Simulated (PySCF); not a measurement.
The PySCF input:
```python
from pyscf import gto, scf, cc

mol = gto.Mole()
mol.atom = '''
    C    -0.016699   -0.144733    2.054516
    C    -0.005726   -0.050217    0.705697
    C     0.004207    0.034133   -0.513104
    C     0.015858    0.137252   -1.950679
    H    -0.945061   -0.199820    2.594000
    H     0.902734   -0.165853    2.611411
    H    -0.000598    1.187288   -2.252760
    H     0.917223   -0.323779   -2.357243
    H    -0.860138   -0.356451   -2.373990
'''
mol.basis = '3-21g'
mol.charge = 0
mol.spin = 1
mol.verbose = 5
mol.build()

mf = scf.UHF(mol)
mf.kernel()

mycc = cc.CCSD(mf)
mycc.kernel()
et = mycc.ccsd_t()
print('E(CCSD(T)) = %.10f' % (mycc.e_tot + et))
```

Question: What SCF-reference <S^2> does PySCF with CCSD(T)/3-21G give?

Answer: 0.968

Question: What coupled-cluster correlation energy (without the perturbative part) does CCSD(T)/3-21G give?

Answer: -0.3716 Eh

Question: Give the SCF-reference dipole moment at the level CCSD(T)/3-21G.

Answer: 0.65 D

Question: What MP2 correlation energy does CCSD(T)/3-21G give?

Answer: -0.3229 Eh

These values belong to the state on which the SCF converged, which isn't shown to be the lowest.
